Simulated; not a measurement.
Reactions of C2H10OSi2 (`CC[SiH2]O[SiH3]`).

Calculated with an electronic-structure code (gas phase, PBE0-D4/def2-TZVP geometries, no zero-point term in ΔE). CCSD(T)/CBS adds triple-zeta CCSD(T) − MP2 to the extrapolated MP2 energy (def2 sets, frozen cores). This one scheme is used for every species. DFT in def2-TZVPP. B3LYP here is the variant with VWN-RPA as its local correlation; programs differ in this. One conformer a species, not always the lowest.

| reaction | B2PLYP (kJ/mol) | B3LYP-D4 (kJ/mol) | CCSD(T)/CBS(def2) (kJ/mol) |
| --- | --- | --- | --- |
| `CC[SiH2]O[SiH3]` + `BC` → `CB[SiH2]CC` + silanol | 138 | 136 | 133 |
| `CC[SiH2]O[SiH3]` + PH₃ → `CC[SiH2]P` + silanol | 95 | 95 | 90 |
| `CC[SiH2]O[SiH3]` + H₂ → `C[SiH2]O[SiH3]` + CH₄ | -88 | -82 | -79 |
| `CC[SiH2]O[SiH3]` + `OBCl` → `[SiH3]OBCl` + `CC[SiH2]O` | 22 | 24 | 21 |
| `CC[SiH2]O[SiH3]` + `C[O][AlH][SH]` → `C[O][AlH][S][SiH3]` + `CC[SiH2]O` | 50 | 49 | 45 |
| `CC[SiH2]O[SiH3]` + `NCF` → `CNCF` + `C[SiH2]O[SiH3]` | 14 | 16 | 18 |
| `CC[SiH2]O[SiH3]` + `[OH][Al]([OH])[F]` → `[OH][Al]([F])[O][SiH3]` + `CC[SiH2]O` | -3 | 1 | -1 |
| `CC[SiH2]O[SiH3]` → silanol + `CC[SiH]` | 343 | 345 | 347 |
| `CC[SiH2]O[SiH3]` + H₂O → `OC[SiH2]O[SiH3]` + CH₄ | 48 | 46 | 58 |
| `CC[SiH2]O[SiH3]` + `SCCS` → `CC[SiH2]CS` + `[SiH3]OCS` | 170 | 166 | 173 |

Largest T1 diagnostic: 0.013, for PH₃.

Wall times of runs on species here (2 to 16 atoms): PBE0-D4/def2-TZVPP single point (24 runs), 0.05 to 6.5 s each on 2 to 4 threads, plus one NVIDIA H100 GPU for 2 of the runs; PBE0-D4/def2-TZVP vibrational analysis (18 runs), 0.15 s to 6.1 min each on 2 to 4 threads. They ran on various AMD EPYC, Arm Neoverse and Intel Xeon processors (where recorded). Some hosts and some GPUs were shared, and the program was a development build.
